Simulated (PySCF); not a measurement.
# Th⁷⁴⁺: ionisation energy

Th⁷⁴⁺ [Ne] 3s2 3p4 (3P) → Th⁷⁵⁺ [Ne] 3s2 3p3 (4S), as a difference of total energies. All numbers are calculated (PySCF 2.14, scalar relativity by spin-free X2C-1e, in an even-tempered Gaussian basis (17 s from 24 bohr⁻², ratio 2.5; 13 p from 31 bohr⁻², ratio 2.5; 4 d from 120 bohr⁻², ratio 2.7; 4 f from 190 bohr⁻², ratio 2.7)). Correlated levels: outer shells: 1s2 frozen; virtual orbitals above 40 to 60 times the deepest correlated orbital energy dropped. The calculations carry no spin-orbit coupling.

```
                method  ionisation energy (eV)
                   UHF                  9796.7
    MP2 (outer shells)                  9798.1
SCS-MP2 (outer shells)                  9798.1
   CCSD (outer shells)                  9798.1
CCSD(T) (outer shells)                  9798.1
```

Spin-orbit coupling is strong in these open shells (close to jj coupling). The scalar numbers leave it out and a first-order estimate fails, so it can dominate the gap to the real levels.

The ground level that NIST lists for one species does not belong to the high-spin term computed here, so part of any gap is the choice of state.

Breit and QED terms and the two-electron picture change are absent.

For comparison: 9540 ± 90 eV (theoretical estimate listed by NIST; NIST Atomic Spectra Database, ionization energies).
